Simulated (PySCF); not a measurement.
**MF for M along the halogens**

CCSD(T) with triple-zeta basis sets in PySCF, for the lowest determinant that a PBE0 search found; no spin–orbit coupling. De refers to high-spin ground-configuration atoms.

```csv
M,basis,"reference, frozen orbitals",state (unpaired electrons),Re (Å),ωe (cm⁻¹),De (eV)
F,x2c-TZVPPall,"RHF, 2",singlet (closed shell),1.417,915,1.50
Cl,x2c-TZVPPall,"RHF, 6",singlet (closed shell),1.639,774,2.45
Br,def2-TZVPP,"RHF, 10",singlet (closed shell),1.766,671,2.50
I,def2-TZVPP,"RHF, 5",singlet (closed shell),1.911,619,2.73
At,def2-TZVPP,"RHF, 5",singlet (closed shell),2.008,577,2.68
```

The shortest bond is that of F2 (1.417 Å), the longest that of AtF (2.008 Å).

The rows differ in basis set, which adds steps of its own.

Relativity is treated differently too: F spin-free X2C; Cl spin-free X2C; Br no relativity; I scalar-relativistic core potentials; At scalar-relativistic core potentials.

Down a group bonds as a rule get longer and wavenumbers fall, partly through the reduced mass; this series shows no clear exception.

Correlated steps freeze the inner cores (2 to 10 orbitals); shallow outer-core shells are correlated. Spin–orbit coupling is left out, which matters for elements this heavy, above all for dissociation energies. Where the molecule has an RHF reference, its open-shell atoms are computed with UHF.
